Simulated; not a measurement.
The numbers below are computed, except where a source is named.
All-electron atom: Zn in [Ne] 3s2 3p5 3d10 4s2 4p1 (not the ground configuration).

Level of theory: Dirac Kohn-Sham, PBE, spin-unpolarised, spherical densities, point nucleus; open shells fill j = l - 1/2 first (a radial shooting solver on a logarithmic mesh with Libxc functionals).

Energy parts (hartree):
| part | energy |
|---|---|
| total | -1792.95035 |
| kinetic | 1826.34371 |
| electron-nucleus | -4316.60095 |
| Hartree | 768.30949 |
| exchange-correlation | -71.00260 |

Orbitals (lengths in bohr, moments of r in powers of bohr; r(90%) holds 90 % of the orbital's charge):
| orbital | occ. | eigenvalue (hartree) | r(90%) |
|---|---|---|---|
| 1s1/2 | 2 | -350.5091 | 0.0899 |
| 2s1/2 | 2 | -42.97247 | 0.350 |
| 2p1/2 | 2 | -37.90639 | 0.321 |
| 2p3/2 | 4 | -37.02757 | 0.325 |
| 3s1/2 | 2 | -5.11132 | 1.01 |
| 3p1/2 | 2 | -3.49825 | 1.08 |
| 3p3/2 | 3 | -3.38351 | 1.09 |
| 3d3/2 | 4 | -0.70151 | 1.44 |
| 3d5/2 | 6 | -0.68717 | 1.45 |
| 4s1/2 | 2 | -0.31859 | 3.66 |
| 4p1/2 | 1 | -0.09699 | 5.49 |
| 4p3/2 | 0 | -0.09305 | 5.60 |

The highest occupied level is 4p1/2 at -2.639 eV. Summed over all electrons, <r^2> = 41.15 bohr^2, which gives a Langevin (diamagnetic) susceptibility term of -32.6 x 10^-6 cm^3/mol. The density falls to 0.001 e/bohr^3 at r = 4.44 bohr.

Run on one thread of a shared host, so times are rough (Arm Neoverse N1): 0.19 s of CPU time, 0.19 s wall, 15 iterations on 2725 mesh points.
